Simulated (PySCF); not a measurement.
Compound: C3H9F2Si2 (doublet state).
Cartesian coordinates in Å at the GFN2-xTB level; atoms count from 1:
```xyz
16
C3H9F2Si2 angstrom
C      2.337    0.717   -0.245
C      1.483   -0.424   -0.521
Si    -0.246   -0.130    0.333
Si    -1.387    1.658   -0.599
C     -1.279   -1.765    0.064
F     -1.653   -1.874   -1.246
F     -0.535   -2.873    0.334
H      2.890    0.775    0.671
H      2.294    1.593   -0.864
H      1.313   -0.553   -1.591
H      1.898   -1.348   -0.117
H     -0.006   -0.164    1.786
H     -2.743    1.793   -0.057
H     -1.504    1.548   -2.055
H     -0.673    2.902   -0.306
H     -2.198   -1.847    0.660
```

The hyperfine couplings belong to this conformer and change with its torsions.

Identity: `[CH2]C[Si@@H]([SiH3])C(F)F` [radical].

Method: PySCF 2.14.0, UKS B3LYP, pcH-1 on C F H Si, non-relativistic, mean-field spin-orbit, GIAO. The structure is a single GFN2-xTB conformer in the gas phase; no vibrational or solvent corrections. A GFN2-xTB geometry isn't a minimum of the functional, and hyperfine couplings can be far from their values at a DFT geometry. Stability of the SCF solution: not tested.

**Question.** Give the principal g shifts and their parts.

**Answer.** 
```tsv
Δg (ppm)	1	2	3
relativistic mass correction	-146	-146	-146
gauge correction	9	33	22
orbital Zeeman/spin–orbit	-138	546	1029
total	-275	432	904
```

So g = 2.00204, 2.00275, 2.00322 and g_iso = 2.00267; the tensor is rhombic: the two nearest values differ by 40 % of g3 − g1. 

**Question.** At 9.363 GHz, how far is the centre of the isotropic spectrum from where a free electron (g = 2.002319) resonates?

**Answer.** B = hν/(g μB) with μB/h = 13.99624 MHz/mT gives 334.10 mT for the free electron and 334.04 mT at g_iso, 0.06 mT lower.

**Question.** How much does each term add to the isotropic shift?

**Answer.** The orbital-Zeeman/spin–orbit term 479, the mass correction -146 and the gauge correction 21 ppm, for a total of 354 ppm. The orbital-Zeeman/spin–orbit term is the largest in size. The mass correction is the same along every axis, so the anisotropy comes from the other two: their spans along these axes are 24 (gauge) and 1166 ppm (orbital Zeeman/spin–orbit).

**Question.** In a frozen sample, at which fields do the three g values resonate at 9.5, 34, 94 and 263 GHz (hyperfine left aside), and which band first spreads them over more than twice a line width of 0.3 mT?

**Answer.** 
| band | GHz | B(g3) mT | B(g2) mT | B(g1) mT | spread mT |
| --- | --- | --- | --- | --- | --- |
| X | 9.5 | 338.83 | 338.91 | 339.03 | 0.20 |
| Q | 34.0 | 1212.66 | 1212.94 | 1213.37 | 0.71 |
| W | 94.0 | 3352.64 | 3353.43 | 3354.61 | 1.98 |
| J | 263.0 | 9380.26 | 9382.47 | 9385.78 | 5.53 |

The spread grows in proportion to the frequency. Q band is the first where it exceeds 0.6 mT.

The Mulliken spin populations are largest on C1 (+1.01), Si3 (+0.10) and C2 (-0.07). No atom but C1 exceeds +0.15. The angles at C1 add up to 359.1°, so it is planar; its axial dipolar tensor and the negative couplings of its protons fit spin in a p orbital normal to that plane.

The HOMO–LUMO gaps are 5.01 eV among the α and 6.23 eV among the β orbitals.

Time: 1.8 min wall (with the writing of density and orbital grids); peak memory 0.96 GiB. Hardware: Arm Neoverse V2, one thread, no GPU (shared host).
